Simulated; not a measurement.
The gradient vanishes at this geometry of [Ga(OH)2]+ (point group C2h).

```xyz
5

Ga     0.0000     0.0000     0.0000
O      0.0190     0.0000     1.7199
H     -0.8517     0.0000     2.1718
O     -0.0190     0.0000    -1.7199
H      0.8517     0.0000    -2.1718
```
Charge +1, spin multiplicity 1.

### Question
Minimum or saddle, according to PBE-D3(BJ)/def2-TZVP, restricted?

### Answer
First-order saddle, 185i cm⁻¹. Harmonic wavenumbers (cm⁻¹): 185i, 161, 182, 670, 808, 854 (the lowest ones). The lowest imaginary mode moves mainly H3, H5. Stepping along it and relaxing lowers the energy by 0.71 kcal/mol: the bonds are kept, in a shape that is bent, 168° (that point against this one: sorted bond angles differing by up to 12°), and the point group is then C2 (minimum). The finite-difference Hessian keeps the D3 coordination weights fixed.
